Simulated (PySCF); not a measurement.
Simulated absorption spectrum

C₂H₃BN₂O₂S.
Z-matrix (Å and degrees, PBE0-D3(BJ)/def2-SVP geometry), rows numbered from 1:
```
O 
B   1  1.3551
O   2  1.3485  1  121.70
C   2  1.5848  1  117.95  3  -179.92
N   4  1.3685  2  125.71  1   179.31
C   5  1.2984  4  109.29  2   179.93
S   6  1.7219  5  112.52  4     0.03
N   4  1.3213  2  116.40  1    -0.73
H   1  0.9676  2  109.61  3  -179.83
H   3  0.9637  2  111.56  1     0.34
H   6  1.0930  5  124.43  4   179.95
```

Computed with PySCF, TDDFT wB97X-D/def2-SVPD, vertical, gas phase, core orbitals frozen in the response.

Each state is given a Gaussian of 0.3 eV full width at half maximum, with ε(max) = 2.175×10⁸ f / Δν̃ (Δν̃ the width in cm⁻¹). The width is an assumption, not a result. The curve ends short of the highest state used, and states not computed would add to its high-energy end.

(λ (nm), ε (L mol⁻¹ cm⁻¹)): (208.4, 7384), (210.5, 9848), (212.6, 10616), (214.8, 9247), (216.9, 6665), (219.0, 4012), (221.1, 2038), (223.2, 882), (225.3, 328), (227.4, 106), (229.5, 31), (231.6, 10), (233.7, 8), (235.8, 13), (237.9, 21), (240.0, 32), (242.1, 41), (244.2, 47), (246.4, 47), (248.5, 43), (250.6, 34), (252.7, 25), (254.8, 17), (256.9, 10), (259.0, 6), (261.1, 3), (263.2, 1), (265.3, 1), (267.4, 0), (269.5, 0)

Question: Where are the band maxima, and which computed states make them?

Answer: 246 nm (5.05 eV), ε about 48, made up of S1 (100%); 212 nm (5.84 eV), ε about 11000, made up of S2 (100%) (ε in L mol⁻¹ cm⁻¹; maxima over ε = 5, shares over 10%). The states used: S1 5.05 eV (f 0.0005); S2 5.84 eV (f 0.118); S3 6.02 eV (f 0.0014); S4 6.37 eV (f 0.0000); S5 6.49 eV (f 0.0093); S6 6.55 eV (f 0.0032).

Question: Coming from long wavelengths, where does ε first pass 100 L mol⁻¹ cm⁻¹?

Answer: At about 227 nm (5.45 eV), 0.40 eV above S1.

Question: On this curve, what absorbance would a 10⁻³ mol/L sample give at 222 nm over a 1 cm path?

Answer: 222 nm is 5.585 eV, where ε is about 1500 L mol⁻¹ cm⁻¹, so A = ε c l ≈ 1.5 (Beer–Lambert, with the gas-phase spectrum and the assumed width).

Question: What would ε be at 5.84 eV, the highest of these maxima, with half the width (0.15 eV)?

Answer: About 21200 L mol⁻¹ cm⁻¹ against 10600, a factor of about 1.99; a lone state at its own centre would give exactly 2.

One conformer stands for the species.

Timing: the TDDFT wB97X-D/def2-SVPD run behind this (11 atoms in its input) took 32 s of wall time on one thread (processor not recorded).
